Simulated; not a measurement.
Ta(NMe)(OiPr)3 (C10H24NO3Ta). The state is a singlet with charge 0. Geometry r2SCAN-D4/def2-SVP; atoms count from 1.

| atom | x (Å) | y (Å) | z (Å) |
| --- | --- | --- | --- |
| Ta1 | 0.094 | 0.249 | 0.018 |
| N2 | -0.942 | 0.473 | -1.426 |
| C3 | -1.705 | 0.714 | -2.598 |
| H4 | -2.746 | 1.010 | -2.357 |
| H5 | -1.271 | 1.524 | -3.218 |
| H6 | -1.769 | -0.188 | -3.239 |
| O7 | 1.609 | 1.432 | -0.150 |
| C8 | 2.861 | 1.729 | 0.436 |
| C9 | 3.950 | 0.945 | -0.284 |
| C10 | 2.830 | 1.443 | 1.934 |
| H11 | 3.040 | 2.812 | 0.284 |
| H12 | 3.794 | -0.138 | -0.142 |
| H13 | 4.948 | 1.206 | 0.102 |
| H14 | 3.924 | 1.159 | -1.363 |
| H15 | 2.023 | 2.011 | 2.422 |
| H16 | 2.658 | 0.367 | 2.117 |
| H17 | 3.784 | 1.717 | 2.413 |
| O18 | 0.646 | -1.586 | 0.101 |
| C19 | 0.526 | -2.799 | -0.628 |
| C20 | 1.140 | -2.637 | -2.011 |
| C21 | -0.935 | -3.222 | -0.682 |
| H22 | 1.101 | -3.559 | -0.063 |
| H23 | 0.583 | -1.877 | -2.583 |
| H24 | 1.114 | -3.586 | -2.570 |
| H25 | 2.189 | -2.310 | -1.932 |
| H26 | -1.346 | -3.321 | 0.334 |
| H27 | -1.523 | -2.460 | -1.221 |
| H28 | -1.050 | -4.187 | -1.200 |
| O29 | -0.942 | 0.635 | 1.586 |
| C30 | -2.242 | 1.062 | 1.965 |
| C31 | -3.273 | 0.043 | 1.501 |
| C32 | -2.510 | 2.457 | 1.419 |
| H33 | -2.245 | 1.101 | 3.072 |
| H34 | -3.260 | -0.024 | 0.400 |
| H35 | -4.287 | 0.327 | 1.825 |
| H36 | -3.042 | -0.953 | 1.911 |
| H37 | -1.731 | 3.159 | 1.754 |
| H38 | -2.506 | 2.436 | 0.316 |
| H39 | -3.488 | 2.834 | 1.758 |

In the def2 sets Ta takes a core potential; there is no spin–orbit coupling. Single mean-field runs in def2-TZVP are fitted with def2-universal-jkfit.

Q: Estimate the Mulliken populations of the heavy atoms from the PBE0/def2-TZVP orbitals of the program.

A: 
| atom | charge (e) | d electrons |
| --- | --- | --- |
| Ta1 | 1.22 | 2.70 |
| N2 | -0.48 | – |
| C3 | -0.25 | – |
| O7 | -0.49 | – |
| C8 | 0.12 | – |
| C9 | -0.36 | – |
| C10 | -0.40 | – |
| O18 | -0.49 | – |
| C19 | 0.14 | – |
| C20 | -0.39 | – |
| C21 | -0.38 | – |
| O29 | -0.49 | – |
| C30 | 0.15 | – |
| C31 | -0.38 | – |
| C32 | -0.39 | – |
Mulliken values and Mayer orders depend strongly on the basis.

Q: And the Mayer bond orders between bonded heavy atoms (over 0.3)?

A: Ta1–N2 2.15 (1.79 Å); Ta1–O7 1.02 (1.93 Å); Ta1–O18 1.05 (1.92 Å); Ta1–O29 1.05 (1.92 Å); N2–C3 0.92 (1.42 Å); O7–C8 0.97 (1.41 Å); C8–C9 0.99 (1.52 Å); C8–C10 1.00 (1.52 Å); O18–C19 0.94 (1.42 Å); C19–C20 0.99 (1.52 Å); C19–C21 0.99 (1.52 Å); O29–C30 0.94 (1.42 Å); C30–C31 0.99 (1.52 Å); C30–C32 0.99 (1.52 Å).
